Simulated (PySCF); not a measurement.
**Substituent effects on chemical shifts**

Parent skeleton `[CH:1]#[C:2][SiH:3]1[CH2:4][CH:5]1[F:6]`; one hydrogen on atom 4 is replaced by X. Hydrogens on one atom are averaged.

Fast rotation and ring inversion assumed for equivalent nuclei, in vacuum, non-relativistic, single conformer. NMR shieldings at PBE0/pcSseg-1/GIAO; geometry from GFN2-xTB; PySCF 2.14.

Scale: ¹³C (σref 186.93) and ²⁹Si (σref 349.16) and ¹H (σref 31.72) vs TMS; ¹⁹F (σref 170.95) against CFCl3 (reference shieldings calculated alike).

Q: Give δ (ppm) for X = SCH3, vinyl, isopropenyl, Cl, CHO, N=CH2, CN, OiPr, OCH3.

A: 
```tsv
X	SMILES	C1	C2	Si3	C4	C5	F6	H(C1)	H(Si3)	H(C4)
SCH3	C#C[Si@@H]1[C@H](F)[C@@H]1SC	106.3	78.9	-135.4	26.7	82.4	-269.8	1.85	3.46	2.28
vinyl	C#C[Si@@H]1[C@@H](F)[C@@H]1C=C	104.6	82.7	-131.0	33.3	87.1	-247.8	1.79	3.88	2.30
isopropenyl	C#C[Si@H]1[C@H](C(=C)C)[C@@H]1F	103.1	84.4	-135.3	35.9	84.8	-269.9	1.72	4.02	2.43
Cl	C#C[Si@@H]1[C@H](Cl)[C@@H]1F	107.6	77.8	-135.3	37.6	78.6	-264.0	1.92	3.43	3.28
CHO	C#C[Si@@H]1[C@H](C=O)[C@@H]1F	108.8	77.7	-131.3	34.8	83.1	-264.6	2.02	3.65	2.25
N=CH2	C#C[Si@H]1[C@H](F)[C@@H]1N=C	105.6	83.2	-120.6	44.0	91.4	-269.0	1.91	3.96	4.39
CN	C#C[Si@H]1[C@H](C#N)[C@@H]1F	105.6	81.3	-131.0	6.6	80.7	-259.5	1.86	4.08	1.87
OiPr	C#C[Si@H]1[C@H](F)[C@@H]1OC(C)C	103.1	83.9	-142.3	65.1	82.4	-270.6	1.72	3.80	3.64
OCH3	C#C[Si@@H]1[C@@H](F)[C@@H]1OC	104.9	81.1	-123.5	70.4	84.1	-250.8	1.76	3.85	3.74
```

Q: Which position responds most, and to which substituents?

A: C4: from 6.6 ppm with CN to 70.4 ppm with OCH3.

Unscaled 19F shifts against computed CFCl3 carry errors that often reach 10 to 50 ppm.

Run times: 9 timed runs behind this (PBE0/pcSseg-1 NMR shielding; inputs of 11 to 21 atoms) took 21 s to 1.9 min of wall time each (median 51 s), on one thread of Arm Neoverse N1 or Arm Neoverse V2. The hosts were shared with other jobs, which can slow a run.
